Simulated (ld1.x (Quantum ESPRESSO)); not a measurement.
**PBEsol ultrasoft dataset for Bi (Z = 83), scalar-relativistic all-electron reference.**

Input for ld1.x (Quantum ESPRESSO) 7.5:

```
&input
   title='Bi', zed=83., rel=1, dft='PBESOL', iswitch=3,
   config='[Xe] 4f14 5d10 6s2 6p2 6d-2',
   nld=3, rlderiv=2.70, eminld=-4.0, emaxld=5.0, deld=0.02
 /
 &inputp
   pseudotype=3, tm=.true., lloc=-2, rcloc=1.60,
   nlcc=.false.,
   which_augfun='PSQ', rmatch_augfun_nc=.true.,
   file_pseudopw='Bi.UPF', file_wfcaegen='ae.wfc', file_wfcncgen='nc.wfc', file_beta='beta', file_chi='chi', file_wfcusgen='us.wfc'
 /
6
6S  1  0   2.00   0.00  1.70  2.10  0.0
6S  1  0   0.00  -1.05  1.70  2.10  0.0
6P  2  1   2.00   0.00  1.90  2.25  0.0
6P  2  1   0.00   1.25  1.90  2.25  0.0
6D  3  2  -2.00   0.05  1.95  2.50  0.0
6D  3  2  -2.00   2.30  1.95  2.50  0.0
 &test
   configts(1)='6s2 6p2'
 /
```

Command:

```bash
ld1.x < Bi.in > Bi.out
```

The program printed (shortened: banner, matrices, multipoles, cross overlaps and the repeated all-electron block are left out):

```
Program LD1 v.7.5
     --------------------------- All-electron run ----------------------------

     Bi
     scalar relativistic calculation

     atomic number is 83.00
     dft =PBESOL   lsd =0 sic =0 latt =0  beta=0.20 tr2=1.0E-14
     Exchange-correlation= PBESOL
                           (   1   4  10   8   0   0   0)
     mesh =1283 r(mesh) = 100.09897 a.u. xmin = -7.00 dx = 0.01250
     1 Ry =  13.60569312 eV, c = 137.03599908

     n l     nl                  e(Ry)          e(Ha)          e(eV)
     1 0     1S 1( 2.00)     -6663.8366     -3331.9183    -90666.1156
     2 0     2S 1( 2.00)     -1197.8138      -598.9069    -16297.0869
     2 1     2P 1( 6.00)     -1024.5957      -512.2978    -13940.3344
     3 0     3S 1( 2.00)      -289.5803      -144.7902     -3939.9413
     3 1     3P 1( 6.00)      -240.1100      -120.0550     -3266.8629
     4 0     4S 1( 2.00)       -66.9026       -33.4513      -910.2560
     4 1     4P 1( 6.00)       -50.6971       -25.3485      -689.7687
     3 2     3D 1(10.00)      -190.4720       -95.2360     -2591.5039
     5 0     5S 1( 2.00)       -12.1987        -6.0994      -165.9719
     5 1     5P 1( 6.00)        -7.6430        -3.8215      -103.9882
     4 2     4D 1(10.00)       -32.1961       -16.0980      -438.0500
     4 3     4F 1(14.00)       -11.8195        -5.9097      -160.8123
     5 2     5D 1(10.00)        -2.5864        -1.2932       -35.1901
     6 0     6S 1( 2.00)        -1.6312        -0.8156       -22.1939
     6 1     6P 1( 2.00)        -0.8439        -0.4220       -11.4823

     final scf error:  2.9E-15 reached in  23 iterations

     Etot =  -43049.558003 Ry,  -21524.779002 Ha, -585719.075275 eV

     Ekin =   48846.489083 Ry,   24423.244542 Ha,  664590.340600 eV
     Encl = -107593.184297 Ry,  -53796.592148 Ha,-1463879.847669 eV
     Eh   =   16474.416526 Ry,    8237.208263 Ha,  224145.855628 eV
     Exc  =    -777.279315 Ry,    -388.639658 Ha,  -10575.423834 eV

     normalization and overlap integrals

     s(1S/1S) =  1.000000  <r> =   0.0158  <r2> =    0.0003  r(max) =   0.0096
     s(2S/2S) =  1.000000  <r> =   0.0665  <r2> =    0.0052  r(max) =   0.0561
     s(2P/2P) =  1.000000  <r> =   0.0606  <r2> =    0.0045  r(max) =   0.0471
     s(3S/3S) =  1.000000  <r> =   0.1716  <r2> =    0.0337  r(max) =   0.1582
     s(3P/3P) =  1.000000  <r> =   0.1738  <r2> =    0.0350  r(max) =   0.1582
     s(4S/4S) =  1.000000  <r> =   0.3771  <r2> =    0.1604  r(max) =   0.3565
     s(4P/4P) =  1.000000  <r> =   0.4027  <r2> =    0.1842  r(max) =   0.3748
     s(3D/3D) =  1.000000  <r> =   0.1575  <r2> =    0.0290  r(max) =   0.1295
     s(5S/5S) =  1.000000  <r> =   0.8305  <r2> =    0.7725  r(max) =   0.7739
     s(5P/5P) =  1.000000  <r> =   0.9479  <r2> =    1.0127  r(max) =   0.8553
     s(4D/4D) =  1.000000  <r> =   0.4226  <r2> =    0.2060  r(max) =   0.3795
     s(4F/4F) =  1.000000  <r> =   0.4410  <r2> =    0.2322  r(max) =   0.3434
     s(5D/5D) =  1.000000  <r> =   1.2320  <r2> =    1.7558  r(max) =   1.0316
     s(6S/6S) =  1.000000  <r> =   2.1200  <r2> =    5.0611  r(max) =   1.8564
     s(6P/6P) =  1.000000  <r> =   2.7869  <r2> =    8.8264  r(max) =   2.3541

     ------------------------ End of All-electron run ------------------------

     --------------------- Generating US pseudopotential ---------------------

      Generating local potential from pseudized AE potential:
      Matching radius rcloc =   1.6000
      Enforcing V''(0)=0 (lloc=-2)

      Local pseudo, rcloc= 1.618 Estimated cut-off energy=    12.33 Ry
      Wfc-us  6S rcutus= 2.077  Estimated cut-off energy=    10.83 Ry
      Wfc-us  6S rcutus= 2.077  Estimated cut-off energy=    11.84 Ry
      Wfc-us  6P rcutus= 2.239  Estimated cut-off energy=    14.72 Ry
      Wfc-us  6P rcutus= 2.239  Estimated cut-off energy=    18.56 Ry
      Wfc-us  6D rcutus= 2.475  Estimated cut-off energy=    16.85 Ry
      Wfc-us  6D rcutus= 2.475  Estimated cut-off energy=    20.01 Ry

     Q pseudized with Bessel functions
     Expected ecutrho=     105.2447 due to l1=  2   l2=  2

     ------------------- End of pseudopotential generation -------------------

     Computing logarithmic derivative in   2.68432
     Computing logarithmic derivative in   2.68432
     Computing the partial wave expansion
     R is outside the sphere for l=    0 j= 0.00
     R is outside the sphere for l=    0 j= 0.00
     R is outside the sphere for l=    1 j= 0.00
     R is outside the sphere for l=    1 j= 0.00
     R is outside the sphere for l=    2 j= 0.00
     R is outside the sphere for l=    2 j= 0.00

     ---------------------- Testing the pseudopotential ----------------------

     Bi
     scalar relativistic calculation

     atomic number is 83.00   valence charge is  5.00
     dft =PBESOL   lsd =0 sic =0 latt =0  beta=0.20 tr2=1.0E-14
     mesh =1283 r(mesh) = 100.09897 xmin = -7.00 dx = 0.01250

     n l     nl             e AE (Ry)        e PS (Ry)    De AE-PS (Ry)
     1 0     6S   1( 2.00)       -1.63122       -1.63122        0.00000
     2 1     6P   1( 2.00)       -0.84393       -0.84393        0.00000

     eps = 7.7E-15  iter =  8

     Etot =  -43049.558003 Ry,  -21524.779002 Ha, -585719.075275 eV
     Etotps =   -10.265395 Ry,      -5.132698 Ha,    -139.667816 eV

     Ekin =       2.887008 Ry,       1.443504 Ha,      39.279743 eV
     Encl =     -20.573527 Ry,     -10.286764 Ha,    -279.917096 eV
     Ehrt =       5.915500 Ry,       2.957750 Ha,      80.484473 eV
     Ecxc =      -2.039965 Ry,      -1.019983 Ha,     -27.755138 eV
     Epseu=       3.545589 Ry,       1.772795 Ha,      48.240201 eV

     ---------------------- End of pseudopotential test ----------------------
```

Note: ghost state, extra bound levels that the all-electron valence spectrum of the same l lacks: d at -15.6 eV. A true bound ghost makes a file unfit for plane-wave use.

Generation and configuration tests took about 2.5 s on one core of a shared server CPU.

Transferability test of the new file with ld1.x, input:

```
&input
   title='Bi', zed=83., rel=1, dft='PBESOL', iswitch=2,
   config='[Xe] 4f14 5d10 6s2 6p2 6d-2'
 /
 &test
   file_pseudo='Bi.UPF', nconf=8,
   configts(1)='6s2 6p2',
   configts(2)='6s2 6p3',
   configts(3)='6s2 6p1',
   configts(4)='6s2 6p0',
   configts(5)='6s1 6p3',
   configts(6)='6s2 6p3.3',
   configts(7)='6s2 6p2.5',
   configts(8)='6s1 6p4'
 /
```

```bash
ld1.x < Bi.test.in > Bi.test.out
```

Pseudopotential blocks of its output, shortened (energy terms left out; the distinct warnings before each block abridged to one line each):

```
     ---------------------- Testing the pseudopotential ----------------------

     n l     nl             e AE (Ry)        e PS (Ry)    De AE-PS (Ry)
     1 0     6S   1( 2.00)       -1.63122       -1.63122        0.00000
     2 1     6P   1( 2.00)       -0.84393       -0.84393        0.00000

     eps = 8.3E-15  iter = 43

     Etot =  -43049.558003 Ry,  -21524.779002 Ha, -585719.075275 eV
     Etotps =   -10.265395 Ry,      -5.132698 Ha,    -139.667815 eV

     ---------------------- End of pseudopotential test ----------------------

          Warning: convergence not achieved
     ---------------------- Testing the pseudopotential ----------------------

     n l     nl             e AE (Ry)        e PS (Ry)    De AE-PS (Ry)
     1 0     6S   1( 2.00)       -1.06829       -1.06579       -0.00250
     2 1     6P   1( 3.00)       -0.33788       -0.33758       -0.00031

     eps = 3.4E-06  iter =201

     Etot =  -43050.142242 Ry,  -21525.071121 Ha, -585727.024246 eV
     Etotps =   -10.850011 Ry,      -5.425005 Ha,    -147.621914 eV
     dEtot_ae =      -0.584239 Ry
     dEtot_ps =      -0.584616 Ry,   Delta E=       0.000377 Ry

     ---------------------- End of pseudopotential test ----------------------

          Warning: convergence not achieved
     ---------------------- Testing the pseudopotential ----------------------

     n l     nl             e AE (Ry)        e PS (Ry)    De AE-PS (Ry)
     1 0     6S   1( 2.00)       -2.26423       -2.26949        0.00526  !
     2 1     6P   1( 1.00)       -1.41348       -1.41424        0.00076

     eps = 1.2E-12  iter =201

     Etot =  -43048.434196 Ry,  -21524.217098 Ha, -585703.785100 eV
     Etotps =    -9.140728 Ry,      -4.570364 Ha,    -124.365945 eV
     dEtot_ae =       1.123807 Ry
     dEtot_ps =       1.124667 Ry,   Delta E=      -0.000860 Ry

     ---------------------- End of pseudopotential test ----------------------

          Warning: convergence not achieved
     ---------------------- Testing the pseudopotential ----------------------

     n l     nl             e AE (Ry)        e PS (Ry)    De AE-PS (Ry)
     1 0     6S   1( 2.00)       -2.94625       -2.95517        0.00892  !
     2 1     6P   1( 0.00)       -2.02801       -2.02338       -0.00463

     eps = 2.3E-12  iter =201

     Etot =  -43046.717493 Ry,  -21523.358746 Ha, -585680.428159 eV
     Etotps =    -7.423837 Ry,      -3.711919 Ha,    -101.006453 eV
     dEtot_ae =       2.840511 Ry
     dEtot_ps =       2.841558 Ry,   Delta E=      -0.001047 Ry

     ---------------------- End of pseudopotential test ----------------------
```

The test run then stopped with an error in chargeps: “negative rho”.
